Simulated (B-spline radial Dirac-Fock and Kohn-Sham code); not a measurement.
Energy-loss ionisation edge O7 of Hs

System: neutral hassium, configuration 1s2 2s2 2p6 3s2 3p6 3d10 4s2 4p6 4d10 4f14 5s2 5p6 5d10 5f14 6s2 6p6 6d6 7s2 (predicted ground configuration). The computed values come from a radial finite-basis atomic code: the first Born approximation with generalised oscillator strengths from a Dirac-Hartree-Slater potential (longitudinal and transverse terms; continuum final states only, so no white lines or fine structure). The edge is taken at 49.23 eV (orbital energy of the model).

Partial cross sections σ(β, Δ) in barn, integrated over a window Δ above the edge and up to the collection semi-angle β, for parallel illumination:

```
E₀ (kV)  β (mrad)  Δ = 25 eV  Δ = 50 eV  Δ = 100 eV  Δ = 200 eV  Δ = 300 eV
     60        10      31900      96000      365000      481000      483000
     60        20      39500     118000      455000      613000      619000
     60        50      43900     130000      506000      712000      730000
     80        50      35800     106000      416000      587000      602000
    100       100      30900      92100      361000      510000      526000
    120         5      18200      55400      212000      277000      279000
    120        10      22800      69000      269000      359000      362000
    120        20          ?          ?           ?           ?           ?
    120        50      27400      81900      322000      454000      467000
    200         5      15300      46900      183000      242000      243000
    200        10      18400      55900      220000      297000      300000
    200        20      20200      60800      240000      334000      340000
    200       100      20500      61700      244000      344000      354000
    300        10      16100      48900      194000      265000      267000
```

Task: Give the row for 120 kV and 20 mrad.

Result: 26300 b for 25 eV, 78900 b for 50 eV, 309000 b for 100 eV, 425000 b for 200 eV, 431000 b for 300 eV.
